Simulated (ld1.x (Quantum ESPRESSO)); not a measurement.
Scattering properties, ultrasoft potential for neon

ld1.x (Quantum ESPRESSO) 7.5 input, shortened:

```
&input
   title='Ne', zed=10., rel=1, dft='PBE', iswitch=3,
   config='[He] 2s2 2p4 3d-2'
 /
 &inputp
   pseudotype=3, tm=.true., lloc=2,
   nlcc=.true., new_core_ps=.true., rcore=0.40,
   which_augfun='PSQ', rmatch_augfun_nc=.true.
 /
5
2S  1  0   2.00   0.00  0.55  0.70  0.0
2S  1  0   0.00  -4.35  0.55  0.70  0.0
2P  2  1   4.00   0.00  1.30  1.50  0.0
2P  2  1   0.00  -2.10  1.30  1.50  0.0
3D  3  2  -2.00  -0.05  1.45  1.45  0.0
 &test
   configts(1)='2s2 2p4'
 /
```

The phase is arctan(r·u′/u) with u = r·R(r), unwrapped; energies in Ry, scanned from -8 to 5 Ry. A pole is an energy at which the radial function vanishes at the test radius. The pseudo phase is shifted by a multiple of π to meet the all-electron one at the reference energy, and phase errors are pseudo minus all-electron; the curves can meet again beyond the range given. Levels narrower than the energy grid can be missing from the lists of poles.

**Question.** For each channel, where are the poles, and over which energies does the pseudopotential scatter like the atom?

**Answer.**

| channel | radius (bohr) | reference energy (Ry) | poles, all-electron | poles, pseudo | unbroken range about the reference energy with phases within 0.05 rad | phase error 1 Ry above the reference energy (rad) |
| --- | --- | --- | --- | --- | --- | --- |
| s | 1.66 | -5.74 | -5.30 | -5.30 | the whole range | +0.000 |
| p | 1.66 | -4.03 | -3.57 | -3.57 | below 1.1 | -0.000 |
| d | 1.66 | -0.05 | none | none | the whole range | +0.001 |

Phases in the s channel:

```tsv
E (Ry)	all-electron	pseudo
-8.00	1.250	1.250
-7.52	1.209	1.209
-7.04	1.134	1.134
-6.56	0.944	0.944
-6.08	-0.121	-0.121
-5.60	-1.403	-1.403
-5.12	-1.625	-1.625
-4.64	-1.712	-1.712
-4.16	-1.766	-1.766
-3.68	-1.807	-1.807
-3.20	-1.845	-1.845
-2.72	-1.884	-1.884
-2.24	-1.927	-1.927
-1.76	-1.978	-1.978
-1.28	-2.042	-2.042
-0.80	-2.126	-2.126
-0.32	-2.243	-2.243
0.16	-2.417	-2.415
0.64	-2.682	-2.678
1.12	-3.062	-3.054
1.60	-3.496	-3.485
2.08	-3.853	-3.842
2.56	-4.095	-4.086
3.04	-4.254	-4.246
3.52	-4.362	-4.355
4.00	-4.439	-4.432
4.48	-4.497	-4.490
4.96	-4.542	-4.535
```

The calculation behind this took 0.71 s on one thread (processor not recorded).
